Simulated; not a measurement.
Reactions of `[CH3][Ga]([CH3])[SeH]`.

Program: an electronic-structure code. Geometries: PBE0-D4/def2-TZVP. ΔE: electronic, gas phase. CCSD(T)/CBS is the MP2 limit (def2-TZVPP, def2-QZVPP) plus CCSD(T) − MP2 in def2-TZVPP, frozen cores. This one scheme is used for every species. DFT in def2-TZVPP. For Ga, Se outer-core shells are correlated without core-valence functions, which leaves a few kJ/mol of doubt a bond. Scalar relativity is left out up to krypton. Each species was taken in one conformer, which may not be the lowest.

```csv
reaction,CCSD(T)/CBS(def2) (kJ/mol)
`[CH3][Ga]([CH3])[SeH]` + `CSC` → `CSC[SeH]` + `[CH3][GaH][CH3]`,?
`[CH3][Ga]([CH3])[SeH]` + `B1C[SiH2]1` → `[SeH][SiH]1BC1` + `[CH3][GaH][CH3]`,54
`[CH3][Ga]([CH3])[SeH]` + `C=CC=[Se]` → `C=CC(=[Se])[SeH]` + `[CH3][GaH][CH3]`,145
`[CH3][Ga]([CH3])[SeH]` + `C=C(C)O` → `C/C(O)=C\[SeH]` + `[CH3][GaH][CH3]`,?
`[CH3][Ga]([CH3])[SeH]` + `[CH3][Ga]([CH3])[OH]` → `[CH3][Ga]([CH3])[O][Ga]([CH3])[CH3]` + H₂Se,44
`[CH3][Ga]([CH3])[SeH]` + `CN(C)N` → `CN(C)[NH][Ga]([CH3])[CH3]` + H₂Se,?
`[CH3][Ga]([CH3])[SeH]` + `[CH3][AlH][C](=N)O` → `[CH3][AlH][C](=N)[SeH]` + `[CH3][Ga]([CH3])[OH]`,53
`[CH3][Ga]([CH3])[SeH]` + `BN` → `NB[SeH]` + `[CH3][GaH][CH3]`,66
`[CH3][Ga]([CH3])[SeH]` + H₂Se → `[SeH][SeH]` + `[CH3][GaH][CH3]`,129
```

Fill in the missing values. (Estimate.)

The calculation gave: `[CH3][Ga]([CH3])[SeH]` + `CSC` → `CSC[SeH]` + `[CH3][GaH][CH3]`: +168.9 kJ/mol; `[CH3][Ga]([CH3])[SeH]` + `C=C(C)O` → `C/C(O)=C\[SeH]` + `[CH3][GaH][CH3]`: +177.6 kJ/mol; `[CH3][Ga]([CH3])[SeH]` + `CN(C)N` → `CN(C)[NH][Ga]([CH3])[CH3]` + H₂Se: +64.8 kJ/mol.

Largest T1 diagnostic: 0.018, for `C=CC=[Se]`.

Wall times of runs on species here (3 to 20 atoms): PBE0-D4/def2-TZVPP single point (20 runs), 0.56 to 7 s each on 2 to 5 threads, plus one NVIDIA H100 GPU for 2 of the runs; PBE0-D4/def2-TZVP vibrational analysis (13 runs), 4.5 s to 3.8 min each on 2 to 4 threads. They ran on various AMD EPYC, Arm Neoverse and Intel Xeon processors (where recorded). Some hosts and some GPUs were shared, so the times are rough. The program was a development build.
